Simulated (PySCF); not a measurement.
## Ionisation energy of Md⁸⁹⁺ by level of theory

Md⁸⁹⁺ [Ne] 3s2 (1S) → Md⁹⁰⁺ [Ne] 3s1 (2S), as a difference of total energies. Computed with PySCF 2.14 in an uncontracted even-tempered set (16 s from 36 bohr⁻², ratio 2.5; 13 p from 47 bohr⁻², ratio 2.5; 4 d from 170 bohr⁻², ratio 2.7; 4 f from 250 bohr⁻², ratio 2.7), with the spin-free X2C one-electron Hamiltonian (Gaussian nucleus). Correlated levels: outer shells: 1s2 frozen; virtual orbitals above 40 to 60 times the deepest correlated orbital energy dropped. The calculations carry no spin-orbit coupling.

| method | ionisation energy (eV) |
| --- | --- |
| UHF | 15254.5 |
| MP2 (outer shells) | 15257.4 |
| SCS-MP2 (outer shells) | 15257.6 |
| CCSD (outer shells) | 15257.5 |
| CCSD(T) (outer shells) | 15257.5 |

**Question.** How much does correlation contribute at CCSD(T) (outer shells)?

**Answer.** 15257.5 − (15254.5) = 3.0 eV, measured against UHF.

Breit and QED terms and the two-electron picture change are absent.

For comparison: 15200 ± 300 eV (theoretical estimate listed by NIST; NIST Atomic Spectra Database, ionization energies).
